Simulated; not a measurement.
Relaxation of CH$_{8}$FN$_{3}$SSi (15 atoms, charge 0, multiplicity 1), to a largest force component of 0.02 eV/Å in at most 50 steps.

Theory: RKS PBE0-D4/STO-3G.

```xyz
15
Properties=species:S:1:pos:R:3:forces:R:3
N -2.495 -0.543 0.833 -2.94 2.99 -1.34
Si -1.195 0.468 1.083 -2.22 10.52 5.94
N -0.161 -0.252 -0.008 5.24 -2.76 0.66
C 1.168 0.345 -0.420 -3.26 0.57 -1.35
N 1.895 -0.775 -0.867 -1.36 -2.50 -2.54
F 1.754 0.885 0.630 1.53 2.11 3.40
S 0.963 1.506 -1.745 -0.49 1.85 -1.69
H -2.742 -0.416 -0.171 -0.75 -0.90 0.39
H -2.296 -1.452 1.024 0.30 -6.21 0.62
H -0.707 0.264 2.481 0.04 -1.17 -0.84
H -0.914 0.149 -0.603 -1.39 -0.32 -2.76
H 0.151 -1.150 0.390 -0.03 -2.86 -1.65
H 2.287 -1.100 -0.024 1.95 -2.00 2.96
H 2.632 -0.335 -1.355 3.15 0.68 -2.02
H 0.238 0.653 -2.523 0.23 -0.01 0.21
```

Problem. Where does it end, and by what steps?

Solution. The run converged. Limits of this set-up: minimal basis. After 32 steps the energy has fallen by 5.930 eV; H11 moved furthest, 1.11 Å. The start is strongly strained (largest force component 11 eV/Å), so its close contacts needn't be bonds. Parted: N3–H11 (1.04 → 1.42 Å). Joined: N1–H11 (2.25 → 1.16 Å).

```csv
step,energy less start (eV),largest force component (eV/Å),accepted
0,0.0000,10.522,yes
2,-4.4678,1.920,yes
4,-5.0080,0.897,yes
6,-5.1153,0.738,yes
8,-5.1568,0.395,yes
10,-5.1869,0.367,yes
12,-5.2136,0.502,yes
14,-5.2441,0.156,yes
16,-5.2590,0.377,yes
18,-5.2671,0.132,yes
20,-5.2821,0.430,yes
22,-5.3811,0.458,yes
24,-5.6445,0.961,yes
26,-5.8349,1.542,yes
28,-5.9208,0.459,yes
30,-5.9277,0.171,yes
32,-5.9304,0.016,yes
```

```xyz
15
Properties=species:S:1:pos:R:3
N -2.137 -0.384 0.275
Si -1.079 0.642 1.547
N 0.196 -0.378 0.538
C 1.131 0.371 -0.353
N 1.879 -0.621 -1.226
F 2.029 1.137 0.408
S 0.168 1.492 -1.471
H -2.586 0.139 -0.509
H -2.815 -1.112 0.590
H -1.189 -0.497 2.496
H -1.066 -0.757 0.022
H 0.773 -1.066 1.083
H 2.384 -1.255 -0.546
H 2.673 -0.060 -1.643
H 0.214 0.596 -2.487
```

Run time: 3 min on 1 thread of Arm Neoverse V1, with other jobs on the host, peak memory 0.19 GiB.
